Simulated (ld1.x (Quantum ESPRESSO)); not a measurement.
**Np (Z = 93), TM: configuration errors across variants**

neptunium (Np), norm-conserving Troullier–Martins (Kleinman–Bylander form), made with ld1.x (Quantum ESPRESSO) 7.5 (LDA (PZ), scalar-relativistic). Core [Rn], reference 5f4 6d1 7s1.75 7p0.25. Waves: 7p (bound): rc 4.20 bohr; 6d (bound): rc 3.00 bohr; 5f (bound): rc 1.25 bohr; 7s (bound): rc 2.45 bohr. Local part: the s channel. Core correction: none.

All-electron excitation energies from the reference (eV): (1) 5f4 6d1 7s2 7p0 -0.822; (2) 5f4 6d1 7s1 7p0 6.226; (3) 5f4 6d1 7s0 7p0 18.783; (4) 5f4 6d1 7s0 7p2 6.184; (5) 5f4 6d0 7s2 7p1 0.823; (6) 5f4 6d1 7s0 7p1 10.473; (7) 5f3 6d2 7s1 7p0 9.929; (8) 5f4 6d1 7s1.75 7p0.25 spin -2.395; (9) 5f4 6d1 7s2 7p0 spin -3.085.

Spin tests fill each open shell by Hund’s rule, majority spin first.

Tests that are not counted but printed errors over 1 eV. “wave 7s (bound): rc 2.45 bohr becomes 7s (bound): rc 2.16 bohr”: 5f4 6d0 7s2 7p1 (solver errors, printed error -22.3 eV); 5f4 6d1 7s2 7p0 (spin-polarised) (solver errors, printed error -13.0 eV); 2 more.

2 further variants failed, have other tests or too few solved ones, and are left out.

A true bound ghost makes a file unfit for plane-wave use even where its test errors are small: the radial tests pick states by their node count and pass the ghost by. Where a test does run into it, the solver fails or the error is huge.

Errors AE − PS in meV (a dash: test not solved or not reliable):

```csv
change,(1),(2),(3),(4),(5),(6),(7),(8),(9),bound ghosts
base,+1.0,+14,+97,+9.7,+32,+34,+274,+5981,+5911,none
wave 7s (bound): rc 2.45 bohr becomes 7s (bound): rc 2.16 bohr,+2.3,+44,+139,+43,–,+69,–,–,–,s (extra level of the local part)
wave 6d (bound): rc 3.00 bohr becomes 6d (bound): rc 2.06 bohr,+1.0,+14,+97,+9.5,+33,+34,+270,+5977,+5907,none
wave 7p (bound): rc 4.20 bohr becomes 7p (bound): rc 3.42 bohr,+1.3,+14,+94,+37,+41,+54,–,+5988,+5913,p
```

Problem. Give the same row for: wave 5f (bound): rc 1.25 bohr becomes 5f (bound): rc 1.74 bohr.

Solution. +1.0, +14, +100, +12, +34, +37, +309, +5974, +5905; bound ghosts: none.

Timing: 5 timed runs behind this took 2.2 to 3.6 s of wall time each (median 2.4 s), on one thread (processor not recorded).
